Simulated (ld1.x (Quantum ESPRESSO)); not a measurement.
**Pseudopotential generation for Po: TM, PW91, scalar-relativistic.**

ld1.x (Quantum ESPRESSO) 7.5 input, shortened:

```
&input
   title='Po', zed=84., rel=1, dft='PW91', iswitch=3,
   config='[Xe] 4f14 5d10 5f-2 6s2 6p4'
 /
 &inputp
   pseudotype=2, tm=.true., lloc=3,
   nlcc=.false.
 /
4
5S  1  0   2.00   0.00  1.45  1.45  0.0
5P  2  1   6.00   0.00  1.45  1.45  0.0
5D  3  2  10.00   0.00  1.50  1.50  0.0
5F  4  3  -2.00  -0.15  1.20  1.20  0.0
 &test
   configts(1)='5s2 5p6 5d10 6s2 6p4'
 /
```

Occupied shells without a wave of their own: 6p, 6s. They enter only through the test configuration that unscreens the potential.

Results:

```json
{"Configuration tests": "7 of 7 tests not solved or not reliable (1 of them converged, to errors over 20 eV); not counted: 5s2 5p6 5d10 6s0 6p6 (converged, but collapsed or in another state, printed error +96.8 eV); 5s2 5p6 5d10 6s2 6p4.3 (an occupied level unbound or not found, printed error +78.0 eV); 5s2 5p6 5d10 6s2 6p3.5 (an occupied level unbound or not found, printed error +75.7 eV); 4 more"}
```

An occupied level of the Bessel-basis test differs from the generator's by 4.04 Ry, so cutoffs and ghosts were not judged. The potential misses its own reference levels by up to 55.0 eV, so it is not fit for use.

Generation and tests took about 7.7 s on one core of a shared server CPU.
